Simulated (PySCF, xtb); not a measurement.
In(F)3(OH2) (F3H2InO), SMILES O.[F][In]([F])[F] (of its parts, which are bonded in the computed structure), neutral, multiplicity 1.

GFN2-xTB (xtb 6.7.1) at its own geometry gives an orbital gap of 3.21 eV and a dipole moment of 4.64 D.

Coordinates come from a B3LYP-D3(BJ)/def2-SVP optimisation. A frequency run showed that this geometry is not a minimum. The structure was generated by enumeration; whether it is a known compound was not checked. The def2 effective core potentials stand for the cores of In; spin–orbit coupling is left out.

Q: What does PBE/def2-TZVP (PySCF) give? (An estimate is asked for; the answer gives what the named calculation found.)

A: gap 5.03 eV (levels -8.54 and -3.51 eV), dipole 3.56 D.
